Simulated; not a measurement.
Gas-phase electronic energies from the program, PBE0-D4/def2-TZVP geometries. CCSD(T)/CBS is the MP2 limit (def2-TZVPP, def2-QZVPP) plus CCSD(T) − MP2 in def2-TZVPP, frozen cores. This one scheme is used for every species. DFT in def2-TZVPP. Each species was taken in one conformer, which may not be the lowest.

Reaction (formal hydrolysis of a C–C bond): `CCC[SiH2]Cl` + H₂O → `OCC[SiH2]Cl` + CH₄

`CCC[SiH2]Cl`:

```xyz
14

C     0.505    1.911    0.654
C     0.640    0.440    0.297
C    -0.677   -0.178   -0.165
Si   -0.573   -1.985   -0.605
Cl    0.760   -2.249   -2.159
H     0.159    2.492   -0.205
H     1.459    2.332    0.979
H    -0.217    2.056    1.462
H     1.020   -0.113    1.163
H     1.392    0.321   -0.489
H    -1.439   -0.084    0.621
H    -1.070    0.364   -1.034
H    -0.074   -2.792    0.536
H    -1.885   -2.514   -1.055
```

H₂O:

Z-matrix (Å, degrees):
```
O
H 1 0.960
H 1 0.960 2 105.1
```

`OCC[SiH2]Cl`:

```xyz
12

O    -2.342   -0.316   -0.531
C    -1.153   -0.271    0.229
C     0.038    0.246   -0.560
Si    1.606    0.442    0.431
Cl    2.206   -1.394    1.154
H    -2.221   -0.949   -1.244
H    -0.923   -1.256    0.655
H    -1.369    0.398    1.066
H    -0.205    1.226   -0.989
H     0.258   -0.423   -1.402
H     1.400    1.328    1.604
H     2.705    0.969   -0.414
```

CH₄:

```xyz
5

C     0.000    0.000    0.000
H    -0.316   -0.350    0.982
H    -0.857    0.017   -0.673
H     0.760   -0.672   -0.397
H     0.413    1.004    0.088
```

```tsv
species	PBE0 energy (Eh)
`CCC[SiH2]Cl`	-869.13198
H₂O	-76.38081
`OCC[SiH2]Cl`	-905.02489
CH₄	-40.47541
```

Problem. Work out ΔE.

Solution. ΔE = (-905.02489) + (-40.47541) − (-869.13198) − (-76.38081) = 0.01249 Eh = +32.8 kJ/mol. CCSD(T)/CBS gives +41.5 kJ/mol.

Largest T1 diagnostic among the species: 0.010.

In def2-TZVPP, CCSD(T) changes the Hartree–Fock value by +10.8 kJ/mol (the triples alone add +0.2 kJ/mol) and MP2 changes it by +16.5 kJ/mol. The D4 term adds +4.3 kJ/mol with B3LYP and +2.4 kJ/mol with PBE0; it sums over pairs of atoms, weighted by their polarisabilities, and B3LYP, whose exchange is more repulsive, gets the larger term.

B3LYP here is the variant with VWN-RPA as its local correlation; programs differ in this.

Wall-clock times of runs on species here (3 to 14 atoms): PBE0-D4/def2-TZVP vibrational analysis (3 runs), 0.8 s to 3.6 min each on 2 to 4 threads; PBE0-D4/def2-TZVPP single point (4 runs), 0.2 to 4.4 s each on 2 to 4 threads; CCSD(T)/def2-QZVPP single point (2 runs), 1.4 to 4.8 s each on 2 threads; PBE0-D4/def2-TZVP relaxation (4 runs), 0.8 to 38 s each on 2 to 4 threads; MP2/def2-QZVPP single point (2 runs), 29 to 37 s each on 4 threads; CCSD(T)/def2-TZVPP single point (4 runs), 0.3 s to 13 min each on 2 to 4 threads. The processor was Arm Neoverse V1 (where recorded). Some hosts were shared, and the program was a development build.
